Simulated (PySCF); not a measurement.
The aim was a calculation of P (SMILES [P+]), charge +1, triplet with PySCF with CAMB3LYP/6-31+G*, TDA.

Input for PySCF:
```python
from pyscf import gto, scf, dft, tdscf

mol = gto.M(
    atom='''
P     0.000000    0.000000    0.000000
''',
    basis='6-31+g*',
    charge=1,
    spin=2,
    verbose=4,
)

mf = dft.UKS(mol)
mf.xc = 'camb3lyp'
mf.kernel()
td = mf.TDDFT_TDA()
td.nstates = 5
td.kernel()
td.analyze()
```

What the program printed (banner, timings and long lists left out):

```
initial guess = minao
damping factor = 0
level_shift factor = 0
DIIS = <class 'pyscf.scf.diis.CDIIS'>
diis_start_cycle = 1
diis_space = 8
diis_damp = 0
SCF conv_tol = 1e-09
SCF conv_tol_grad = None
SCF max_cycles = 50
direct_scf = True
direct_scf_tol = 1e-13
number electrons alpha = 8  beta = 6
XC library pyscf.dft.libxc version 7.1.2
    S. Lehtola, C. Steigemann, M. J. T. Oliveira, and M. A. L. Marques,  SoftwareX 7, 1–5 (2018)
XC functionals = camb3lyp
    T. Yanai, D. P. Tew, and N. C. Handy,  Chem. Phys. Lett. 393, 51 (2004)
radial grids:
    Treutler-Ahlrichs [JCP 102, 346 (1995); DOI:10.1063/1.469408] (M4) radial grids

becke partition: Becke, JCP 88, 2547 (1988); DOI:10.1063/1.454033
pruning grids: <function nwchem_prune>
grids dens level: 3
symmetrized grids: False
atomic radii adjust function: <function treutler_atomic_radii_adjust>
small_rho_cutoff = 0
Set gradient conv threshold to 3.16228e-05
tot grids = 19184
init E= -341.029204392257

cycle= 1 E= -340.813962038038  delta_E= 0.215  |g|= 0.202  |ddm|= 0.868
cycle= 2 E= -340.862676378895  delta_E= -0.0487  |g|= 0.0413  |ddm|= 0.573
cycle= 3 E= -340.863626025657  delta_E= -0.00095  |g|= 0.00623  |ddm|= 0.0999
cycle= 4 E= -340.863681825769  delta_E= -5.58e-05  |g|= 0.000917  |ddm|= 0.0197
cycle= 5 E= -340.86368294095  delta_E= -1.12e-06  |g|= 6.23e-05  |ddm|= 0.00265
cycle= 6 E= -340.863682945875  delta_E= -4.93e-09  |g|= 2.92e-06  |ddm|= 0.000209
cycle= 7 E= -340.863682945888  delta_E= -1.22e-11  |g|= 3e-07  |ddm|= 7.38e-06
Extra cycle  E= -340.863682945888  delta_E= -1.71e-13  |g|= 6.62e-08  |ddm|= 8.04e-07
converged SCF energy = -340.863682945888  <S^2> = 2.0025255  2S+1 = 3.0016832
Traceback (most recent call last):
  File "input.py", line 16, in <module>
  File "site-packages/pyscf/scf/hf.py", line 1813, in __getattr__
AttributeError: 'UKS' object has no attribute 'TDDFT_TDA'
```

Q: Find the mistake and give the fix.

A: The class name is misspelt. The run stops with an error: `AttributeError: 'UKS' object has no attribute 'TDDFT_TDA'`. Mend: TDA.
```diff
 mf.kernel()
-td = mf.TDDFT_TDA()
+td = mf.TDA()
 td.nstates = 5
```
The mended run converges to -340.86368 Eh.
